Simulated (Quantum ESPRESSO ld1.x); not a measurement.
Task: The mean radii <r> (bohr) of the occupied orbitals of an atom or ion are listed with their occupations. Calculated with ld1.x of Quantum ESPRESSO 7.5: scalar-relativistic Kohn-Sham, PBEsol, spin-unpolarised, spherical densities, point nucleus.

orbital  occ.      <r>
1s          2  0.01278
2s          2  0.05364
2p          6  0.05066
3s          2   0.1386
3p          6   0.1439
3d         10   0.1312
4s          2   0.2987
4p          6   0.3239
4d         10   0.3352
4f         14   0.3275
5s          2   0.6127
5p          6   0.6923
5d         10   0.8046
6s          2    1.341
6p          6    1.671
5f          7    1.218
7s          2    3.459

Name the element and its charge.

Result: Z = 96, curium, charge +1: Cm+ in [Rn] 5f7 7s2. The 1s radius gives Z: for a bare nucleus <r> = (2 gamma + 1)/(2Z) with gamma = sqrt(1 - (Z/c)^2), 0.01264 bohr for Z = 96, and screening makes it slightly larger (0.01278 here). The occupations add up to 95, and the charge is Z minus that.

Timing: the run behind this needed 0.9 s of wall time on one thread of Intel Xeon at 2.6 GHz. The host was shared with other jobs, which can slow a run.
